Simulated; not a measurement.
All-electron atom: Fr I in [Rn] 6d1 (not the ground configuration). Method: scalar-relativistic Kohn-Sham, r2SCAN, spin-unpolarised, spherical densities, finite nucleus; meta-GGA in the generalised Kohn-Sham scheme; Fermi nuclear charge, rms radius 5.6951 fm; computed with a radial shooting solver on a logarithmic mesh with Libxc functionals.

Local quantities along the radius. ELF = 1/(1 + alpha^2) is the electron localisation function; alpha = (tau - tau_W)/tau_unif compares the Pauli kinetic energy density with that of the uniform gas; 4 pi r^2 rho is in e/bohr; -r V(r) is the screened charge that the Kohn-Sham potential presents (atomic units); r v_xc is r times the local exchange-correlation potential (hartree bohr, multiplicative part alone). tau is taken from the large components.

| r (bohr) | ELF | alpha | 4 pi r^2 rho | -r V(r) | r v_xc |
|---|---|---|---|---|---|
| 0.001934 | 0.999 | 0.03020 | 38.97 | 85.92 | -0.2479 |
| 0.002728 | 0.998 | 0.03946 | 57.65 | 85.45 | -0.3059 |
| 0.003848 | 0.997 | 0.05675 | 80.50 | 84.80 | -0.3759 |
| 0.005428 | 0.991 | 0.09262 | 103.8 | 83.91 | -0.4563 |
| 0.007656 | 0.970 | 0.1771 | 120.3 | 82.71 | -0.5467 |
| 0.0108 | 0.862 | 0.4002 | 122.6 | 81.10 | -0.6349 |
| 0.01523 | 0.531 | 0.9391 | 112.9 | 78.84 | -0.5771 |
| 0.02149 | 0.334 | 1.411 | 111.1 | 76.08 | -0.6761 |
| 0.03031 | 0.537 | 0.9293 | 137.4 | 72.56 | -0.8513 |
| 0.04276 | 0.741 | 0.5909 | 167.0 | 68.15 | -1.051 |
| 0.06031 | 0.575 | 0.8595 | 151.9 | 62.65 | -1.069 |
| 0.08508 | 0.355 | 1.347 | 132.7 | 56.07 | -0.9941 |
| 0.12 | 0.660 | 0.7175 | 158.5 | 49.02 | -1.464 |
| 0.1693 | 0.573 | 0.8631 | 128.3 | 40.96 | -1.412 |
| 0.2388 | 0.331 | 1.421 | 94.37 | 32.56 | -1.293 |
| 0.3368 | 0.712 | 0.6358 | 110.6 | 24.80 | -1.837 |
| 0.4751 | 0.482 | 1.036 | 62.13 | 17.65 | -1.503 |
| 0.6702 | 0.422 | 1.170 | 34.10 | 12.22 | -1.424 |
| 0.9529 | 0.644 | 0.7441 | 23.87 | 7.978 | -1.492 |
| 1.344 | 0.353 | 1.355 | 10.59 | 4.871 | -1.195 |
| 1.896 | 0.623 | 0.7786 | 6.015 | 3.059 | -1.219 |
| 2.675 | 0.708 | 0.6423 | 2.664 | 1.929 | -1.086 |
| 3.773 | 0.152 | 2.361 | 0.5758 | 0.7794 | -0.3226 |
| 5.322 | 0.008 | 11.30 | 0.1304 | 0.7159 | -0.4385 |
| 7.507 | 0.018 | 7.338 | 0.09530 | 0.6297 | -0.4892 |
| 10.59 | 0.018 | 7.298 | 0.06432 | 0.5591 | -0.5119 |
| 14.94 | 0.007 | 12.13 | 0.02126 | 0.4135 | -0.4056 |
| 21.07 | 0.001 | 43.24 | 0.002241 | 0.1967 | -0.1962 |

On this mesh the ELF has minima near r = 0.021, 0.085, 0.20, 0.57, 1.3 bohr, which separate the shells, and maxima near 0.043 (0.74), 0.14 (0.71), 0.34 (0.71), 0.95 (0.64), 2.2 (0.74).

Self-consistent cycle (total energy in hartree, residual of the potential): 1: -24246.35497, 8e+00; 2: -24249.72306, 4e+00; 3: -24250.90080, 1e+00; 4: -24251.21248, 6e-02; 5: -24251.23550, 6e-02; 6: -24251.23532, 2e-02; 7: -24251.23578, 1e-03; 8: -24251.23580, 4e-04; 9: -24251.23579, 5e-05; 10: -24251.23579, 5e-06.

The calculation behind this needed 0.21 s on one thread of Intel Xeon Platinum 8259CL. The host was shared with other jobs, which can slow a run.
